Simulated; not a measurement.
Gas-phase electronic energies from the program, PBE0-D4/def2-TZVP geometries. CCSD(T)/CBS is the MP2 limit (def2-TZVPP, def2-QZVPP) plus CCSD(T) − MP2 in def2-TZVPP, frozen cores. This one scheme is used for every species. DFT in def2-TZVPP. For Br outer-core shells are correlated without core-valence functions, which leaves a few kJ/mol of doubt a bond. Scalar relativity is left out up to krypton. Each species was taken in one conformer, which may not be the lowest.

`C[SiH2]BBr` + HCl → `Cl[SiH2]BBr` + CH₄  (ligand exchange at the Si–C bond)

| level | ΔE (eV) |
| --- | --- |
| r2SCAN-D4 | -1.06 |
| ωB97X-V | -1.03 |
| B2PLYP | -1.07 |
| PBE | -1.02 |
| r2SCAN | -1.06 |
| PBE0 | -1.03 |
| MP2/def2-TZVPP | -1.05 |
| CCSD/def2-TZVPP | -1.00 |

Question: What does CCSD(T)/CBS give? (Best estimate.)

Answer: Computed: -1.03 eV. The listed levels differ from it by -0.03, 0.00, -0.04, 0.01, -0.03, 0.00, -0.02, 0.03 eV.

Largest T1 diagnostic among the species: 0.011.

In def2-TZVPP, CCSD(T) changes the Hartree–Fock value by +0.16 eV (the triples alone add +0.01 eV) and MP2 changes it by +0.11 eV.

CCSD(T)/CBS has its own doubt, a few kJ/mol and more with outer-core shells, so smaller differences from it don't rank the levels.

Wall times of runs on species here (2 to 10 atoms): PBE0-D4/def2-TZVPP single point (4 runs), 0.2 to 2.8 s each; CCSD(T)/def2-TZVPP single point (4 runs), 0.25 to 68 s each. They ran on 2 to 4 threads of Intel Xeon Platinum 8581C or Intel Xeon at 2.6 GHz (where recorded). Some hosts were shared, and the program was a development build.
